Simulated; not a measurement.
Results of a calculation; reference values are marked as such.
All-electron atom: Cm3+ in [Rn] 5f6 7p1 (not the ground configuration). Level of theory: scalar-relativistic Kohn-Sham, PBE, spin-unpolarised, spherical densities, finite nucleus; Fermi nuclear charge, rms radius 5.8153 fm (a radial shooting solver on a logarithmic mesh with Libxc functionals).

Unscreened Slater integrals over Kohn-Sham orbitals (cm^-1).

\begin{tabular}{lr}
integral & value \\ \hline
F0(7p,7p) & 53250 \\
F2(7p,7p) & 29723 \\
F0(7p,5f) & 67973 \\
F2(7p,5f) & 13894 \\
G2(7p,5f) & 3686.0 \\
G4(7p,5f) & 3376.1 \\
F0(7p,6p) & 65636 \\
F2(7p,6p) & 18957 \\
G0(7p,6p) & 3404.0 \\
G2(7p,6p) & 4866.1 \\
F0(7p,6s) & 67123 \\
G1(7p,6s) & 6275.7 \\
F0(5f,5f) & 173160 \\
F2(5f,5f) & 86641 \\
F4(5f,5f) & 56699 \\
F6(5f,5f) & 41663 \\
F0(5f,6p) & 138300 \\
F2(5f,6p) & 61801 \\
G2(5f,6p) & 39951 \\
G4(5f,6p) & 29810 \\
F0(5f,6s) & 157790 \\
G3(5f,6s) & 49615 \\
F0(6p,6p) & 122640 \\
F2(6p,6p) & 67457 \\
F0(6p,6s) & 133300 \\
G1(6p,6s) & 83202 \\
F0(6s,6s) & 148960 \\
\end{tabular}

Derived for the open shells (J is the average intra-shell exchange parameter used in DFT+U). 5f: F4/F2 = 0.654, F6/F2 = 0.481, J = (286 F2 + 195 F4 + 250 F6)/6435 = 7187 cm^-1. 7p: J = F2/5 = 5945 cm^-1.

Run time: the run behind this needed 0.16 s of wall time on one thread (processor not recorded).
